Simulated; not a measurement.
Species: Ca. Configuration: [Ar] 4s2 (the NIST ground configuration).

Calculated with a radial shooting solver on a logarithmic mesh with Libxc functionals: non-relativistic Kohn-Sham, r2SCAN, spin-polarised, spherical densities, point nucleus; meta-GGA in the generalised Kohn-Sham scheme.

Energy parts (eV):
total: -18436.349
kinetic: 18418.250
electron-nucleus: -43636.277
Hartree: 7760.664
exchange-correlation: -978.986

Orbitals (lengths in bohr, moments of r in powers of bohr; r(max) is where P^2 peaks):
| orbital | occ. | eigenvalue (eV) | <r> | r(max) | <r^4> |
|---|---|---|---|---|---|
| 1s | 2 | -3945.834 | 0.07738 | 0.05082 | 0.0001664 |
| 2s | 2 | -417.3546 | 0.3655 | 0.3017 | 0.04442 |
| 2p | 6 | -338.8421 | 0.3282 | 0.2476 | 0.03697 |
| 3s | 2 | -48.5250 | 1.163 | 0.9986 | 3.949 |
| 3p | 6 | -29.0004 | 1.272 | 1.051 | 6.456 |
| 4s | 2 | -3.8181 | 4.095 | 3.457 | 587.8 |
| 3d | 0 | -1.7931 | 2.363 | 1.265 | 187.3 |
| 4p | 0 | -1.3289 | 5.115 | 4.330 | 1466 |

The highest occupied level is 4s at -3.818 eV. For comparison, the ionisation energy in NIST's Atomic Spectra Database is 6.113 eV (measured). In exact Kohn-Sham theory the highest level is minus the ionisation energy, but local and semilocal functionals leave it too shallow, through self-interaction and a potential that decays too fast; potentials with the right tail come closer. The density falls to 0.001 e/bohr^3 at r = 5.13 bohr. Virial ratio -V/T = 2.00098. The electron density at the nucleus is 5322 e/bohr^3.

Timing: the run behind this took 0.19 s of wall time on one thread (processor not recorded).
